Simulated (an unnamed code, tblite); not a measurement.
Cost and result up the ladder for V(NEt2)Me3 (C₇H₁₉NV) (28 atoms). Charge 0, multiplicity 2. Geometry: PBE-D4/def2-SVP.

```xyz
28

V    -0.2635   -0.6490   -1.0331
N    -0.0132    0.2823    0.5147
C     0.1253   -0.3678    1.8141
C     1.5613   -0.3994    2.3505
C     0.2005    1.7254    0.4562
C    -0.9698    2.5452    1.0151
H    -0.2553   -1.4066    1.7144
H    -0.5464    0.1234    2.5582
H     2.2361   -0.9061    1.6315
H     1.9614    0.6187    2.5322
H     1.6027   -0.9476    3.3134
H     1.1442    1.9984    0.9861
H     0.3640    2.0023   -0.6085
H    -1.9030    2.3167    0.4604
H    -1.1493    2.3280    2.0886
H    -0.7650    3.6321    0.9250
C    -1.2978   -2.3822   -0.7967
H    -1.4072   -2.9121   -1.7695
H    -2.3050   -2.2176   -0.3529
H    -0.7030   -3.0295   -0.1124
C     1.6383   -1.0837   -1.5986
H     1.5095   -1.6270   -2.5648
H     2.1659   -1.7529   -0.8838
H     2.2646   -0.1822   -1.7768
C    -1.1844    0.4239   -2.4969
H    -1.4024   -0.2490   -3.3565
H    -0.4792    1.2113   -2.8464
H    -2.1295    0.9049   -2.1633
```

The unnamed code on 6 threads of Intel Xeon on a shared host; xTB runs through tblite. Times are rough, summed over both states, and most runs start from the orbitals of an earlier one. PBE0-D4/def2-TZVP serves as the yardstick here, not as an exact answer. The other state is a singlet.

The xTB rows come from tblite. No other spin state of charge 0 was run.

Raw xTB energies of ions are shifted by several eV, and xTB has no spin-polarisation term.

```
            level  functions  vertical IE (eV)  difference from PBE0-D4/def2-TZVP (eV)
 PBE-D4/def2-TZVP        407              6.40                                   -0.59
         GFN2-xTB         60             10.77                                    3.78
         GFN1-xTB         79             12.09                                    5.09
PBE0-D4/def2-TZVP        407              6.99                                    0.00
```

Question: Estimate how long each takes.

Answer: PBE-D4/def2-TZVP 34 s; PBE0-D4/def2-TZVP 1.8 min. On shared hardware such times vary by a factor of up to 3.

Wall-clock times with 28 atoms in the input: PBE-D4/def2-TZVP single point in the unnamed code (2 runs), 11 to 23 s each on 6 threads; PBE0-D4/def2-TZVP single point in the unnamed code (2 runs), 24 to 82 s each on 6 threads. They ran on Intel Xeon at 2.5 GHz. The times give a sense of scale, and aren't a controlled comparison. The machines were shared, and the unnamed code was a development build.
